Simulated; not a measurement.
Species: C₂H₅Ge, charge 0, doublet. C2H5Ge (SMILES [CH]=[CH][GeH3], doublet).
B3LYP-D3(BJ)/def2-TZVP minimum from the program:
```
C
C 1 1.2979
H 2 1.0800 1 137.77
H 1 1.0890 2 121.56 3 180.00
Ge 1 1.9737 4 116.55 2 180.00
H 5 1.5364 1 108.50 4 180.00
H 5 1.5403 6 110.02 1 -120.09
H 5 1.5403 6 110.02 7 -119.83
```
Charge 0, spin multiplicity 2.

Total energies in cc-pVDZ, 17 correlated electrons, 16 frozen orbitals. Radicals and triplets start from unrestricted determinants; spin-orbit coupling is neglected. Cores are frozen in correlated methods (noble-gas shells, and filled d and f shells in the p block). No relativity. The UHF reference of C2H5Ge ([CH]=[CH][GeH3], doublet) is spin-contaminated (<S^2> up to 0.17 over the pure value in the sets run).

```json
[
 {"method": "HF", "program": "unnamed code", "energy (Eh)": "-2153.89127", "minus CCSDT(Q) (mEh)": "397.91"},
 {"method": "MP2", "program": "unnamed code", "energy (Eh)": "-2154.21937", "minus CCSDT(Q) (mEh)": "69.82"},
 {"method": "CCSD", "program": "unnamed code", "energy (Eh)": "-2154.27395", "minus CCSDT(Q) (mEh)": "15.23"},
 {"method": "CCSD(T)", "program": "unnamed code", "energy (Eh)": "-2154.28665", "minus CCSDT(Q) (mEh)": "2.54"},
 {"method": "CCSDT(Q)", "program": "unnamed code", "energy (Eh)": "-2154.28918", "minus CCSDT(Q) (mEh)": "0.00"}
]
```

Rough core times of the program's runs on a shared machine: CCSD(T) under 20 s, CCSDT(Q) 8 min.
